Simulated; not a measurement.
Minus the highest occupied eigenvalue (eV) across the periodic table, neutral atoms in their NIST ground configurations, period by period with the f blocks last; some elements are not shown. All-electron calculation, scalar-relativistic Kohn-Sham, BLYP, spin-polarised, spherical densities, finite nucleus; open shells are filled with parallel spins first (spin-orbit coupling, left out, can overturn this in heavy ions); Fermi nuclear charge, rms radius of each element as measured or else 0.836 A^(1/3) + 0.57 fm. Program: a radial shooting solver on a logarithmic mesh with Libxc functionals.

Li 3.031  Be 5.468  B 3.880  C 5.919  N 8.077  O 7.231  F 10.231  Ne 13.357
Mg 4.572  Al 2.767  Si 4.331  P 5.957  S 5.934  Cl 8.003  Ar 10.142
K 2.414  Ca 3.614  Sc 3.354  Ti 4.095  V 4.240  Cr 3.481  Mn 4.489  Fe 4.845  Co 5.157  Ni 5.441  Cu 4.879  Zn 5.962  Ga 2.702  Ge 4.157  As 5.600  Se 5.603  Br 7.342  Kr 9.093
Rb 2.319  Sr 3.376  Zr 3.804  Nb 3.421  Mo 4.257  Tc 4.341  Ru 3.879  Rh 4.639  Pd 4.026  Ag 4.677  Cd 5.650  In 2.626  Sn 3.907  Sb 5.150  Te 5.188  I 6.623  Xe 8.053
Cs 2.150  Ba 3.071  Lu 1.776  Hf 2.874  Ta 3.943  W 4.875  Re 4.982  Os 4.812  Ir 5.824  Pt 5.568  Au 6.002  Hg 6.784  Tl 2.502  Pb 3.723  Bi 4.889  Po 4.934  At 6.246  Rn 7.543
Fr 2.244  Ra 3.134  Lr 1.883  Rf 2.296  Db 3.208  Sg 4.097  Bh 4.974  Hs 3.908
La 3.067  Ce 3.089  Pr 1.586  Nd 2.284  Pm 2.875  Sm 3.313  Eu 3.342  Gd 2.736  Tb 0.703  Dy 1.247  Ho 1.719  Er 2.130  Tm 2.489  Yb 2.804
Ac 2.213  Th 3.175  Pa 2.447  U 2.447  Np 2.417  Pu 2.645  Am 3.379  Cm 2.229  Bk 1.798  Cf 2.627  Es 3.415  Fm 3.927  Md 3.989  No 4.051

Run times: 104 timed runs behind this took 0.21 to 0.91 s of wall time each (median 0.36 s), on one thread (processor not recorded).
